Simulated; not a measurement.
Starting geometry of a relaxation: C3H5Al (intended: SMILES [AlH2][C]1=CC1), bond C3-H7 stretched by 0.9 A.

```xyz
9

Al     1.9930    -0.0275     0.0042
C      0.0278     0.0159     0.0009
C     -1.2518    -0.6679    -0.0364
C     -1.1765     0.7278     0.0326
H      2.8202     1.3366     0.0738
H      2.7596    -1.4267    -0.0626
H     -2.3144    -2.3414    -0.1220
H     -1.4262     1.2396    -0.9193
H     -1.4316     1.1435     1.0289
```
Charge 0, spin multiplicity 1.

The numbers are results of PBE/def2-TZVP, restricted, not measurements.

After 13 energy evaluations the energy has fallen by 108.3 kcal/mol and the intended bonds are there. Against the start: Newly counted as bonds: C3–H7 (1.98 → 1.09 Å). The end point (Cs): minimum.

Final geometry:
```xyz
9

Al     1.9293    -0.1465    -0.0018
C      0.0033    -0.1141    -0.0056
C     -1.1361    -0.7727    -0.0413
C     -1.3182     0.6952     0.0306
H      2.7435     1.2212     0.0681
H      2.6702    -1.5573    -0.0695
H     -1.6312    -1.7385    -0.0902
H     -1.6277     1.2515    -0.8625
H     -1.6328     1.1611     0.9723
```

Another start of this set ends 20.6 kcal/mol lower at this level (C=C=[CH][AlH2]; Cs). The multiplicity was held at 1; other spin states were not compared, and one may lie lower. Bonds are judged by distance (1.2 times the sum of covalent radii, 1.32 for bridging hydrogen, 1.5 where pieces are held stiffly; atoms across a flat four-ring of two O, N, S or halogen bridges, and doubly bridged s-block atoms, are not joined).
